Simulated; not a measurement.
Reactions of `NCB(N)O`.

Program: an electronic-structure code. Geometries: PBE0-D4/def2-TZVP. ΔE: electronic, gas phase. CCSD(T)/CBS is the MP2 limit (def2-TZVPP, def2-QZVPP) plus CCSD(T) − MP2 in def2-TZVPP, frozen cores. This one scheme is used for every species, atoms too. DFT in def2-TZVPP. No spin–orbit coupling; open shells (•) take unrestricted orbitals. Spin–orbit coupling would lower the free atoms: a little for B, C, O. Bonds to Ge, Se are less sure, by a few kJ/mol each and by 10 to 20 or more in all where they break to atoms, as the def2 sets lack core-valence functions. Scalar relativity is left out up to krypton. One conformer a species, not always the lowest.

```csv
reaction,CCSD(T)/CBS(def2) (kcal/mol)
`NCB(N)O` + H₂O → `NB(O)CO` + NH₃,7.5
`NCB(N)O` → `COB(N)N`,-12.9
`NCB(N)O` + H–F → `NB(O)CF` + NH₃,5.6
`NCB(N)O` + `[CH3][GeH2][C]#N` → `N#CB(N)O` + `[CH3][GeH2][CH2]N`,1.5
`NCB(N)O` → `[CH2]` (triplet) + `NB(N)O`,?
`NCB(N)O` → `N[B]O`• + `[CH2]N`•,?
`NCB(N)O` + H₂O → `NCB(O)O` + NH₃,-6.2
`NCB(N)O` + H₂Se → `NCB(O)[SeH]` + NH₃,14.2
`NCB(N)O` → B• + C• + 7 H• + 2 N• + O•,1116.1
`NCB(N)O` + CH₃OH → `COCN` + `NBO`,?
```

(1) Fill in the missing values. (An estimate is asked.)

Largest T1 diagnostic: 0.016, for `[CH2]N`•.

Results:

(1) The calculation gave: `NCB(N)O` → `[CH2]` (triplet) + `NB(N)O`: +78.4 kcal/mol; `NCB(N)O` → `N[B]O`• + `[CH2]N`•: +100.2 kcal/mol; `NCB(N)O` + CH₃OH → `COCN` + `NBO`: +11.2 kcal/mol.

Wall times of runs on species here (2 to 13 atoms): PBE0-D4/def2-TZVPP single point (20 runs), 0.15 to 4.7 s each; PBE0-D4/def2-TZVP relaxation (20 runs), 0.76 to 69 s each; MP2/def2-QZVPP single point (12 runs), 6.5 to 48 s each; PBE0-D4/def2-TZVP vibrational analysis (15 runs), 0.8 s to 4.5 min each. They ran on 2 to 4 threads of various AMD EPYC and Arm Neoverse processors (where recorded). Some hosts were shared with other jobs. The program was a development build.
